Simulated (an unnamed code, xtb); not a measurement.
## Two isomers of C3H6O3S2

Structure a: `O=S1(=O)CCSCO1`, a singlet. Structure b: `C[C@@H]1CSS(=O)(=O)O1`, a singlet. Both are isolated molecules in the gas phase, relaxed with PBE-D3(BJ)/def2-SVP; each stands in its lowest conformer found.

Energies in hartree; the thermal terms are from GFN2-xTB frequencies at re-optimised GFN2-xTB minima (ideal gas, soft modes damped towards free rotors, one conformer each, 298.15 K, 1 atm) and include the zero-point energy:

|  | a | b |
| --- | --- | --- |
| E, CCSD(T)/def2-SVP | −1137.451019 | −1137.448277 |
| E, MP2/def2-SVP | −1137.359753 | −1137.356881 |
| E, MP2/def2-TZVPP | −1138.444859 | −1138.439965 |
| zero-point energy | 0.096501 | 0.097257 |
| H(298 K) − E | 0.105262 | 0.106482 |
| G(298 K) − E | 0.064059 | 0.064075 |

Problem. Correct the CCSD(T) difference for the basis set by the MP2 change, then work out ΔE, ΔE₀, ΔH and ΔG for a → b in kJ/mol (1 Eh = 2625.50 kJ/mol) and the equilibrium ratio [b]/[a].

Solution. 1. Differences b − a: CCSD(T) +0.002742, MP2 in the small set +0.002872, MP2 in the large set +0.004894 Eh.
2. ΔE = +0.002742 + (+0.004894 − (+0.002872)) = +0.004764 Eh = +12.51 kJ/mol.
3. ΔE₀ = ΔE + ΔZPE = +0.004764 + (+0.000756) Eh = +14.49 kJ/mol.
4. ΔH = ΔE + (+0.001220) Eh = +15.71 kJ/mol.
5. ΔG = ΔE + (+0.000016) Eh = +12.55 kJ/mol, so ΔS = (ΔH − ΔG)/T = +10.6 J/(mol K).
6. kT = 0.9442 mEh, so K = [b]/[a] = exp(−ΔG/kT) = exp(−5.06) ≈ 0.0063.

Structure a is favoured at this temperature. An error of 4 kJ/mol in ΔG would change K by a factor of 5. GFN2-xTB, HF/STO-3G, PBE-D3(BJ)/def2-SVP gave ΔE the other sign. Mirror images and further conformers aren't counted.

As drawn, b has 1 C–C, 1 S–S in place of 2 C–S. Structure a has a 6-membered ring, b a 5-membered ring.

Other levels gave ΔE = −66.5 (GFN2-xTB); −25.2 (HF/STO-3G, GFN2-xTB geometries); +6.8 (r2SCAN-D4/def2-SVP, GFN2-xTB geometries); −2.8 (PBE-D3(BJ)/def2-SVP); +31.8 (HF/def2-SVP); +7.5 (MP2/def2-SVP); +7.2 (CCSD(T)/def2-SVP) kJ/mol. The correlated steps freeze 16 core orbitals. Programs: unnamed code, xtb 6.7.1.

Wall time of the runs with 14 atoms in the input: unnamed code (10 runs), 0.26 to 42 s each. They ran on 4 threads of Arm Neoverse V1. The hosts were shared, so the times are rough. The unnamed code was a development build.
